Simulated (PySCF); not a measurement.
Computed vibrations of [Tl(ox)]+

[Tl(ox)]+ (singlet). PySCF 2.14.0, RKS PBE0, Tl def2-SVP with ECP60, O def2-SVP, C def2-SVP; non-relativistic Hamiltonian with scalar-relativistic core potentials where named; density fitting; no spin-orbit coupling. Central differences of gradients.

```xyz
7

Tl    0.0000    0.0000   -0.8037
O     2.0255    0.0000    1.0981
O    -2.0255    0.0000    1.0981
C     2.8994    0.0000    1.8780
C    -2.8994    0.0000    1.8780
O     3.7547    0.0000    2.6430
O    -3.7547    0.0000    2.6430
```

Run from Python with OMP_NUM_THREADS=2. Where DIIS fails, smearing, a level shift and second-order steps follow.
It took 66 s on 2 threads of Arm Neoverse V1 (shared host).

Question: What are the harmonic wavenumbers and infrared intensities?

Answer: Modes are labelled in C2v; negative numbers are unstable modes, those under 60 cm⁻¹ near the noise; a finer grid moves soft modes by up to 10 cm⁻¹.
| cm⁻¹ | km/mol | symmetry |
| --- | --- | --- |
| 14 | 0.0 | a1 |
| 54 | 0.2 | b2 |
| 56 | 0.0 | a2 |
| 58 | 0.3 | b1 |
| 60 | 0.0 | a1 |
| 90 | 11.9 | b2 |
| 99 | 9.0 | a1 |
| 660 | 34.7 | b2 |
| 662 | 0.0 | a2 |
| 662 | 43.2 | a1 |
| 663 | 77.8 | b1 |
| 1414 | 37.0 | b2 |
| 1415 | 25.7 | a1 |
| 2522 | 1093.0 | b2 |
| 2532 | 769.6 | a1 |

Question: Is this a minimum?

Answer: Yes, within the noise of the softest modes. Ideal gas at 298.15 K and 1 bar: S = 448.6 J/(mol K), Cp = 107.0 J/(mol K), H − H(0 K) = 26.2 kJ/mol (rigid rotor, harmonic modes, spin degeneracy alone; the modes under 60 cm⁻¹ make these uncertain).

On relaxing from the template, bonds within or between ligands changed, so the formula names the start rather than the bonding at the end.
